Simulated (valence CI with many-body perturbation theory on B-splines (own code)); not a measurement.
Values are calculated unless marked as measured or tabulated.
# Sg XXVI: what each term of the Hamiltonian does

Method: relativistic CI+MBPT: three valence electrons over a frozen Dirac-Fock core [Xe] 4f14 5d10, radial functions for each j: 8 s, 8 p, 9 d, 9 f, 6 g, 3 h, 2 i, with the one-electron correlation potential Σ1, the two-electron term Σ2, the three-electron term Σ3, Breit, model QED; selected CI, second order for the rest (own B-spline code, finite nucleus).

No measured levels were compared; by estimate terms of the open shell hold to a few per cent of their energy, and close levels can change places; configurations with another count of f electrons can be misplaced by thousands of cm⁻¹. Core correlation moves these levels by up to 13000 cm⁻¹, and in measured spectra 5 to 20 % of such shifts remained as error; rates that hang on mixing are uncertain with them. The start configuration was taken from a lighter ion of the sequence.

Each rung adds one term. CI alone is the Dirac-Coulomb CI over the frozen core; QED comes last and gives the full result, which names the levels. Energies are above (5f5/2 6s^2) J=5/2 on the same rung, in cm⁻¹.

Levels are named by their leading jj configuration (3d3/2^4 stands for four electrons in 3d with j = 3/2), which in mixed levels can hold well under half, so a name can repeat and another be missing. Letters in brackets count levels of one name in rising energy.

```tsv
Level	CI alone	Σ1	Σ2	Σ3	Breit	QED	Full
(5f5/2^2 6s) J=7/2	19244	+2640	-7883	+192	-4469	-4794	4929
(5f5/2^2 6s) J=9/2	26661	+2682	-6921	+139	-4574	-4803	13184
(5f5/2^2 6s) J=3/2	33351	+2733	-8228	+182	-4382	-4785	18871
(5f5/2^2 6s) J=5/2	39217	+2751	-7695	+162	-4433	-4793	25210
(5f5/2^3) J=9/2	64441	+5266	-15921	-84	-8918	-9606	35177
(5f7/2 6s^2) J=7/2	45299	+1159	+404	-30	-1202	+189	45819
(5f5/2 5f7/2 6s) J=11/2 [a]	63588	+3816	-6728	+170	-5747	-4616	50484
(5f5/2 5f7/2 6s) J=9/2 [a]	66935	+3756	-6835	+156	-5612	-4632	53768
(5f5/2 5f7/2 6s) J=7/2 [a]	68822	+3804	-7155	+192	-5552	-4616	55496
(5f5/2^3) J=3/2	87434	+5332	-16809	+127	-8678	-9600	57806
(5f5/2^2 6s) J=1/2	74618	+2916	-9380	+195	-4356	-4767	59227
(5f5/2 5f7/2 6s) J=9/2 [b]	75726	+3795	-6333	+94	-5679	-4642	62961
(5f5/2 5f7/2 6s) J=5/2 [a]	77864	+3738	-7301	+141	-5434	-4646	64362
(5f5/2 5f7/2 6s) J=7/2 [b]	79836	+3818	-6372	+129	-5614	-4636	67162
(5f5/2^3) J=5/2	102980	+5428	-17045	+14	-8715	-9513	73149
(5f5/2^2 5f7/2) J=11/2 [a]	101866	+6390	-15302	-34	-10098	-9437	73386
(5f5/2 5f7/2 6s) J=13/2	87601	+4169	-7591	+167	-6181	-4572	73593
(5f5/2 5f7/2 6s) J=3/2 [a]	95190	+3836	-8945	+174	-5384	-4622	80249
(5f5/2 5f7/2 6s) J=5/2 [b]	94486	+3843	-8004	+129	-5509	-4634	80311
(5f5/2 5f7/2 6s) J=11/2 [b]	98551	+3932	-8738	+100	-5909	-4629	83306
(5f5/2^2 5f7/2) J=9/2 [a]	115483	+6371	-15414	-215	-9970	-9443	86812
(5f5/2 5f7/2 6s) J=3/2 [b]	104733	+3911	-8577	+179	-5445	-4626	90176
(5f5/2^2 5f7/2) J=13/2	122479	+6609	-16156	-57	-10442	-9411	93023
(5f5/2^2 5f7/2) J=5/2 [a]	123255	+6428	-16244	-42	-9836	-9435	94126
(5f5/2^2 5f7/2) J=3/2 [a]	122522	+6448	-15783	+370	-9791	-9432	94334
(5f5/2^2 5f7/2) J=7/2 [a]	125126	+6441	-15742	-216	-9954	-9432	96223
(5f5/2 5f7/2 6s) J=1/2	114218	+3820	-8565	+225	-5280	-4662	99757
(5f7/2^2 6s) J=9/2	116405	+4960	-5829	+158	-6753	-4445	104496
(5f5/2^2 5f7/2) J=15/2	136117	+6640	-17475	-56	-10583	-9413	105231
(5f5/2^2 5f7/2) J=7/2 [b]	134821	+6525	-16754	-1.1	-9891	-9393	105307
(5f7/2^2 6s) J=13/2	121460	+4632	-8202	+155	-6642	-4493	106909
```

The middle columns are the shifts that each term adds.

Problem. How does the ionisation energy move along the ladder, and which term matters most?

Solution. CI alone 611.77, + Σ1 614.99, + Σ2 615.81, + Σ3 615.78, + Breit 614.71, + QED 613.60 eV. The largest step is Σ1, 3.23 eV.

The calculation behind this took 3 min on one thread of Arm Neoverse V1. The host was shared with other jobs.
